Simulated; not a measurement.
Species: He. Configuration: 1s1 2p1 (not the ground configuration).

Method: non-relativistic Kohn-Sham, BLYP, spin-polarised, spherical densities, point nucleus; open shells are filled with parallel spins first; computed with a radial shooting solver on a logarithmic mesh with Libxc functionals.

Energy parts (hartree):
part                    energy
total                 -2.12844
kinetic                2.12844
electron-nucleus      -4.52841
Hartree                0.99003
exchange-correlation  -0.71850

Orbitals (lengths in bohr, moments of r in powers of bohr; r(max) is where P^2 peaks):
[
 {"orbital": "1s up", "occ.": "1", "eigenvalue (hartree)": "-1.27337", "<1/r>": "1.984", "r(max)": "0.4962"},
 {"orbital": "2s up", "occ.": "0", "eigenvalue (hartree)": "-0.09969", "<1/r>": "0.3225", "r(max)": "3.547"},
 {"orbital": "2p up", "occ.": "1", "eigenvalue (hartree)": "-0.05819", "<1/r>": "0.2802", "r(max)": "3.612"}
]

The highest occupied level is 2p up at -1.583 eV. The configuration is held as typed, so some empty levels lie below it. Summed over all electrons, <r^2> = 27.70 bohr^2, which gives a Langevin (diamagnetic) susceptibility term of -21.9 x 10^-6 cm^3/mol. Virial ratio -V/T = 2.00000. The density falls to 0.001 e/bohr^3 at r = 3.95 bohr. The electron density at the nucleus is 2.585 e/bohr^3. Spin moment in Bohr magnetons: 2. The spin density at the nucleus is 2.585 e/bohr^3 (1s 2.585), a Fermi contact field of 136 T.

The calculation behind this took 0.07 s on one thread (processor not recorded).
